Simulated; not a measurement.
Values are calculated unless marked as measured or tabulated.
B, configuration [He] 2s2 3s1 (not the ground configuration).

Level of theory: non-relativistic Kohn-Sham, LDA (Slater exchange, Perdew-Wang correlation), spin-unpolarised, spherical densities, point nucleus (a radial shooting solver on a logarithmic mesh with Libxc functionals).

Energy parts (hartree):
| part | energy |
|---|---|
| total | -24.15843 |
| kinetic | 23.98994 |
| electron-nucleus | -55.15635 |
| Hartree | 10.35451 |
| exchange-correlation | -3.34654 |

Orbitals (lengths in bohr, moments of r in powers of bohr; <r^-3> diverges for s and p1/2; r(90%) holds 90 % of the orbital's charge):
1s: occ. 2; eigenvalue (hartree) -6.85852; <1/r> 4.616; <r> 0.3321; r(90%) 0.597
2s: occ. 2; eigenvalue (hartree) -0.53872; <1/r> 0.7959; <r> 1.812; r(90%) 2.85
2p: occ. 0; eigenvalue (hartree) -0.32191; <1/r> 0.6967; <r^-3> 1.131; <r> 1.895; r(90%) 3.17
3s: occ. 1; eigenvalue (hartree) -0.06879; <1/r> 0.2076; <r> 6.438; r(90%) 9.56
3d: occ. 0; eigenvalue (hartree) -0.00692; <1/r> 0.1209; <r^-3> 0.003858; <r> 10.03; r(90%) 15.6
4s: occ. 0; eigenvalue (hartree) -0.00369; <1/r> 0.08020; <r> 17.36; r(90%) 26.5

The highest occupied level is 3s at -1.872 eV. The configuration is held as typed, so some empty levels lie below it. The electron density at the nucleus is 71.77 e/bohr^3. Virial ratio -V/T = 2.00702. Summed over all electrons, <r^2> = 55.44 bohr^2, which gives a Langevin (diamagnetic) susceptibility term of -43.9 x 10^-6 cm^3/mol.

Cost: the calculation behind this needed 0.07 s of wall time on one thread of Arm Neoverse N1. The host was shared, so the time is rough.
